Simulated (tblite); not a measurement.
Planning a tight-binding relaxation on `CO[Si@@H](O[SiH3])[Si@@H](C)P`.

Method: GFN2-xTB geometry optimisation, gas phase (tblite 0.8.0). Work: L-BFGS relaxation. The input is one job of a driver script: a line of settings, then coordinates in Å.

Command:
```bash
OMP_NUM_THREADS=1 python probes_run.py task.json out
```

Input:
```
{"job": {"kind": "relax", "xc": "GFN2-xTB", "basis": "xTB"}, "charge": 0, "multiplicity": 1}
C     -0.897900    -3.033500     0.942000
O     -0.018200    -1.924000     0.901700
Si    -0.403000    -0.614200    -0.022500
O     -1.884300    -0.008800     0.433500
Si    -2.920400     1.218500     0.081700
Si     1.267200     0.996500     0.122900
C      2.903100     0.202600    -0.228700
P      0.962400     2.630600    -1.367200
H     -0.462400    -3.808500     1.580500
H     -1.053400    -3.458300    -0.052200
H     -1.875400    -2.749300     1.374400
H     -0.514600    -1.071200    -1.432500
H     -4.218900     0.998500     0.771900
H     -2.329700     2.501500     0.528800
H     -3.143400     1.269100    -1.389200
H      1.285400     1.634700     1.482700
H      2.928600    -0.245000    -1.220300
H      3.717500     0.921000    -0.167600
H      3.118500    -0.589400     0.504900
H      2.222200     3.252000    -1.221100
H      1.307800     1.894000    -2.520500
```

Hardware: one thread, Intel Xeon at 2.70 GHz (x86_64), shared host with 64 logical CPUs at a one-minute load of 62.

What wall time should be expected on this hardware?

About 4.0 s. The run took 177 evaluations, 23 ms each.

Times come from a shared host and carry two figures at best.

The run converged: energy lowered by 8.6 kcal/mol over 176 steps; largest atomic force 0.010 eV/Å at the end.
